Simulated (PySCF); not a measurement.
HCdFS, singlet, at a GFN2-xTB geometry (which bends F–Cd–S strongly, though two-coordinate Cd(II) is close to linear; the dipole moment and levels belong to this bent shape) (core potentials on Cd).

The PySCF input:
```python
from pyscf import gto, scf, solvent

mol = gto.M(
    atom='''
Cd    0.27237785   -0.13884116    0.38956985
F    -0.36381088   -1.97634073    0.10467599
S    -0.61002898    1.37195062   -1.17925333
H    -0.03937530    2.50023252   -0.77338336
''',
    basis='def2-svp',
    ecp={'Cd': 'def2-svp'},
    verbose=4,
)

mf = scf.RHF(mol)
mf = mf.PCM()
mf.with_solvent.method = 'IEF-PCM'
mf.with_solvent.eps = 7.4257
mf.with_solvent.vdw_scale = 1.1
mf.kernel()
```

**Question.** Give the HOMO-LUMO gap at the level HF/def2-SVP, IEF-PCM(tetrahydrofuran) (PySCF).

**Answer.** 10.62 eV

**Question.** Estimate the Mulliken (on the basis functions themselves) charges in atom order that HF/def2-SVP, IEF-PCM(tetrahydrofuran) returns for this input.

**Answer.** Cd1 1.24, F2 -0.73, S3 -0.58, H4 0.07

**Question.** Estimate the nuclear repulsion energy that HF/def2-SVP, IEF-PCM(tetrahydrofuran) returns for this input.

**Answer.** 152.7923 Eh

**Question.** Give the HOMO energy at the level HF/def2-SVP, IEF-PCM(tetrahydrofuran).

**Answer.** -9.44 eV

**Question.** Give the dipole moment at the level HF/def2-SVP, IEF-PCM(tetrahydrofuran).

**Answer.** 8.73 D

**Question.** Give the number of basis functions at the level HF/def2-SVP, IEF-PCM(tetrahydrofuran).

**Answer.** 68
